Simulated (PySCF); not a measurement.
Input for PySCF:
```python
from pyscf import gto, scf, mp

mol = gto.Mole()
mol.atom = '''
    Si    1.02786580   -0.53374027   -0.01003020
    S    -0.79987047    0.50345971    0.01180767
    H    -1.59219374   -0.58299159   -0.04849990
'''
mol.basis = 'cc-pvtz'
mol.charge = 1
mol.verbose = 4
mol.build()

mf = scf.RHF(mol)
mf.kernel()

pt = mp.MP2(mf, frozen=9)
pt.kernel()
print('E(MP2) = %.10f' % pt.e_tot)
```

Q: What does this run give for the MP2 correlation energy, SCF-reference Mulliken (on the basis functions themselves) charges in atom order?

A: 
| Item | Result |
|---|---|
| MP2 correlation energy | -0.2531 Eh |
| SCF-reference Mulliken (on the basis functions themselves) charges in atom order | Si1 0.82, S2 0.01, H3 0.17 |
